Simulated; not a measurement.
Reactions of `NB(S)Cl`.

Computed with an electronic-structure code on PBE0-D4/def2-TZVP structures; ΔE is electronic, products minus reactants. CCSD(T)/CBS adds triple-zeta CCSD(T) − MP2 to the extrapolated MP2 energy (def2 sets, frozen cores). This one scheme is used for every species. For Br outer-core shells are correlated without core-valence functions, which leaves a few kJ/mol of doubt a bond. Scalar relativity is left out up to krypton. One conformer a species, not always the lowest.

(1) Order these by ΔE at CCSD(T)/CBS, lowest first. (Best estimate.)
A. `NB(S)Cl` + `C=C` → `C=CB(S)Cl` + NH₃
B. `NB(S)Cl` + H₂ → `NBCl` + H₂S
C. `NB(S)Cl` + HBr → `NB(Cl)Br` + H₂S
D. `NB(S)Cl` + `O[SiH3]` → `NB(S)O[SiH3]` + HCl

Largest T1 diagnostic: 0.013, for `C=CB(S)Cl`.

Results:

(1) D (-31.7 kJ/mol), C (-17.0 kJ/mol), B (+31.2 kJ/mol), A (+79.9 kJ/mol).

Wall times of runs on species here: PBE0-D4/def2-TZVP vibrational analysis (11 runs), 0.15 to 80 s each. They ran on 2 threads of AMD EPYC 7R13 (where recorded), plus one NVIDIA H100 GPU for one of the runs. Some shared hosts and GPUs; development build.
